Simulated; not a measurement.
Reaction (cleavage of the Al–Zn bond): `[NH2][Zn][AlH][F]` + CH₃SH → `C[S][AlH][F]` + `[NH2][ZnH]`

Calculated with an electronic-structure code (gas phase, PBE0-D4/def2-TZVP geometries, no zero-point term in ΔE). CCSD(T)/CBS is the MP2 limit (def2-TZVPP, def2-QZVPP) plus CCSD(T) − MP2 in def2-TZVPP, frozen cores. This one scheme is used for every species. DFT in def2-TZVPP. Scalar relativity is left out up to krypton. Each species was taken in one conformer, which may not be the lowest.

`[NH2][Zn][AlH][F]`:

Cartesian coordinates in Å:
```
N -1.312 -0.206 1.732
Zn -0.242 -0.021 0.270
Al 1.180 0.134 -1.724
F 2.780 -0.254 -1.519
H -2.249 0.161 1.788
H -0.960 -0.381 2.660
H 0.803 0.566 -3.206
```

CH₃SH:

Z-matrix (Å, degrees):
```
C
S 1 1.806
H 1 1.089 2 111.5
H 1 1.089 2 111.5 3 -123.8
H 1 1.090 2 106.2 3 118.1
H 2 1.342 1 97.1 3 61.9
```

`C[S][AlH][F]`:

Z-matrix (Å, degrees):
```
C
S 1 1.825
H 1 1.091 2 112.1
H 1 1.089 2 108.6 3 120.5
H 1 1.089 2 108.7 3 -120.5
Al 2 2.158 1 99.4 3 0.2
F 6 1.647 2 118.3 1 180.0
H 6 1.574 2 121.8 1 -0.1
```

`[NH2][ZnH]`:

Cartesian coordinates in Å:
```
N 0.719 0.345 0.250
Zn -0.747 -0.430 -0.492
H 1.252 -0.151 0.948
H 0.702 1.324 0.493
H -1.925 -1.088 -1.199
```

Problem. Is it downhill or uphill in electronic energy at CCSD(T)/CBS, and by how much? (An estimate is asked.)

Solution. The calculation gave: Downhill: ΔE = -17.8 kcal/mol.

Problem. What do these levels give: LDA (SPW92), PBE-D4, BLYP-D4, B97M-V, BHLYP-D4, ωB97M-V, PBE, r2SCAN0, HF/def2-SVP, CCSD/def2-SVP, MP2/def2-TZVPP, CCSD/def2-TZVPP? (Estimate.)

Solution. The program gave: LDA (SPW92) -17.5, PBE-D4 -16.4, BLYP-D4 -16.8, B97M-V -19.5, BHLYP-D4 -17.7, ωB97M-V -18.0, PBE -15.6, r2SCAN0 -18.6, HF/def2-SVP -15.9, CCSD/def2-SVP -16.8, MP2/def2-TZVPP -20.2, CCSD/def2-TZVPP -17.6 kcal/mol.

Largest T1 diagnostic among the species: 0.016.

From BLYP to BHLYP (50 % exact exchange), in def2-TZVPP and without D4, ΔE moves by −1.6 kcal/mol. The D4 term adds −1.3 kcal/mol with B3LYP and −0.7 kcal/mol with PBE0; it sums over pairs of atoms, weighted by their polarisabilities, and B3LYP, whose exchange is more repulsive, gets the larger term.

B3LYP here is the variant with VWN-RPA as its local correlation; programs differ in this.

Wall-clock times of runs on species here (5 to 8 atoms): CCSD(T)/def2-SVP single point (2 runs), 0.2 to 2 s each; PBE-D4/def2-TZVPP single point (4 runs), 0.4 to 3.7 s each; wB97M-V/def2-TZVPP single point (4 runs), 1.1 to 18 s each; PBE0-D4/def2-TZVP vibrational analysis (4 runs), 7.5 s to 2.5 min each. They ran on 2 to 4 threads of Arm Neoverse V1 or Intel Xeon 6975P-C (where recorded). Some hosts were shared, and the program was a development build.
